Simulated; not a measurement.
Results of a calculation; reference values are marked as such.
La9+, 48 electrons, occupied as [Kr] 4d10 5s1 5p(1/2: 1, 3/2: 0) (not the ground configuration).

Level of theory: Dirac Kohn-Sham, PBE, spin-unpolarised, spherical densities, finite nucleus; Fermi nuclear charge, rms radius 4.855 fm (a radial shooting solver on a logarithmic mesh with Libxc functionals).

Energy parts (hartree):
| part | energy |
|---|---|
| total | -8476.6979 |
| kinetic | 9071.8892 |
| electron-nucleus | -20401.2867 |
| Hartree | 3052.5953 |
| exchange-correlation | -199.8957 |

Orbitals (lengths in bohr, moments of r in powers of bohr; r(max) is where P^2 peaks):
\begin{tabular}{lrrrr}
orbital & occ. & eigenvalue (hartree) & r(max) & <1/r> \\ \hline
1s1/2 & 2 & -1427.494 & 0.01608 & 62.01 \\
2s1/2 & 2 & -231.0608 & 0.09109 & 14.59 \\
2p1/2 & 2 & -218.1966 & 0.06950 & 14.57 \\
2p3/2 & 4 & -203.0110 & 0.07466 & 13.25 \\
3s1/2 & 2 & -53.02986 & 0.2605 & 5.256 \\
3p1/2 & 2 & -47.60379 & 0.2472 & 5.169 \\
3p3/2 & 4 & -44.64133 & 0.2584 & 4.840 \\
3d3/2 & 4 & -35.13581 & 0.2082 & 4.703 \\
3d5/2 & 6 & -34.50173 & 0.2113 & 4.619 \\
4s1/2 & 2 & -14.27301 & 0.6075 & 2.181 \\
4p1/2 & 2 & -12.26784 & 0.6176 & 2.080 \\
4p3/2 & 4 & -11.62938 & 0.6414 & 1.975 \\
4d3/2 & 4 & -8.32707 & 0.6634 & 1.770 \\
4d5/2 & 6 & -8.21388 & 0.6711 & 1.744 \\
5s1/2 & 1 & -5.37084 & 1.326 & 0.9690 \\
5p1/2 & 1 & -4.71120 & 1.409 & 0.9024 \\
5p3/2 & 0 & -4.56633 & 1.456 & 0.8702 \\
\end{tabular}

The highest occupied level is 5p1/2 at -128.20 eV. Summed over all electrons, <r^2> = 16.98 bohr^2, which gives a Langevin (diamagnetic) susceptibility term of -13.4 x 10^-6 cm^3/mol. The density falls to 0.001 e/bohr^3 at r = 2.64 bohr.

Timing: the run behind this took 0.18 s (wall time) on one thread (processor not recorded).
